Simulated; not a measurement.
Reactions of C$_{3}$H$_{9}$BSi (`C[SiH]1BCC1`).

Calculated with an electronic-structure code (gas phase, PBE0-D4/def2-TZVP geometries, no zero-point term in ΔE). CCSD(T)/CBS adds triple-zeta CCSD(T) − MP2 to the extrapolated MP2 energy (def2 sets, frozen cores). This one scheme is used for every species. DFT in def2-TZVPP. Triplets are unrestricted, without spin–orbit coupling. def2 core potentials past Kr. For Te outer-core shells are correlated without core-valence functions, which leaves a few kJ/mol of doubt a bond. Each species was taken in one conformer, which may not be the lowest.

```json
{"reaction": "`C[SiH]1BCC1` → `BC(=C)C[SiH3]`", "ωB97M-V (eV)": "0.22", "CCSD(T)/CBS(def2) (eV)": "0.16"}
{"reaction": "`C[SiH]1BCC1` + `C[SiH](N)O` → `CO[SiH](C)N` + `B1CC[SiH2]1`", "ωB97M-V (eV)": "0.97", "CCSD(T)/CBS(def2) (eV)": "1.00"}
{"reaction": "`C[SiH]1BCC1` + `OC(=S)[TeH]` → `COC(=S)[TeH]` + `B1CC[SiH2]1`", "ωB97M-V (eV)": "0.81", "CCSD(T)/CBS(def2) (eV)": "0.80"}
{"reaction": "`C[SiH]1BCC1` → `B1CC[SiH2]1` + `[CH2]` (triplet)", "ωB97M-V (eV)": "4.96", "CCSD(T)/CBS(def2) (eV)": "4.92"}
{"reaction": "`C[SiH]1BCC1` → `C=CB(C)[SiH3]`", "ωB97M-V (eV)": "-0.01", "CCSD(T)/CBS(def2) (eV)": "-0.08"}
```

Largest T1 diagnostic: 0.016, for `OC(=S)[TeH]`.

Wall-clock times of runs on species here: CCSD(T)/def2-TZVPP single point (9 runs), 1 s to 6.1 min each. They ran on 2 to 4 threads of various AMD EPYC, Arm Neoverse and Intel Xeon processors (where recorded), plus one NVIDIA H100 GPU for one of the runs. Some shared hosts and GPUs; development build.
